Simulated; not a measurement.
Consider the redistribution: `[O]=[Mo]([F])(=[S])[Cl]` + `CO[SiH](O)Cl` → `[O]=[Mo]([OH])([F])=[S]` + `CO[SiH](Cl)Cl`.

Calculated with an electronic-structure code (gas phase, PBE0-D4/def2-TZVP geometries, no zero-point term in ΔE). CCSD(T)/CBS adds triple-zeta CCSD(T) − MP2 to the extrapolated MP2 energy (def2 sets, frozen cores). Functionals use def2-TZVPP. B3LYP here is the variant with VWN-RPA as its local correlation; programs differ in this. def2 core potentials past Kr. For Mo outer-core shells are correlated without core-valence functions, which leaves a few kJ/mol of doubt a bond. One conformer a species, not always the lowest.

```
             level  ΔE (kJ/mol)
          B3LYP-D4         36.4
           ωB97X-V         30.3
           ωB97M-V         33.7
             B3LYP         37.4
   CCSD/def2-TZVPP         42.3
    MP2/def2-QZVPP         58.9
SCS-MP2/def2-QZVPP         55.2
    CCSD/CBS(def2)         42.5
```

Q: What does CCSD(T)/CBS give? (Best estimate.)

A: the program gave: +43.1 kJ/mol. The listed levels differ from it by -6.7, -12.8, -9.4, -5.7, -0.8, 15.8, 12.1, -0.6 kJ/mol.

Largest T1 diagnostic among the species: 0.025, so the coupled-cluster value is less sure than usual.

From PBE to PBE0 (25 % exact exchange), in def2-TZVPP and without D4, ΔE moves by +4.2 kJ/mol.

CCSD(T)/CBS has its own doubt, a few kJ/mol and more with outer-core shells, so smaller differences from it don't rank the levels.

Wall times of runs on species here (5 to 10 atoms): PBE0-D4/def2-TZVPP single point (4 runs), 2.4 to 4.4 s each on 2 to 4 threads; CCSD(T)/def2-TZVPP single point (4 runs), 3.9 s to 2.6 min each on 2 to 4 threads, plus one NVIDIA H100 GPU for one of the runs. They ran on AMD EPYC 7R13 or Arm Neoverse V1. The hosts and some GPUs were shared, and the program was a development build.
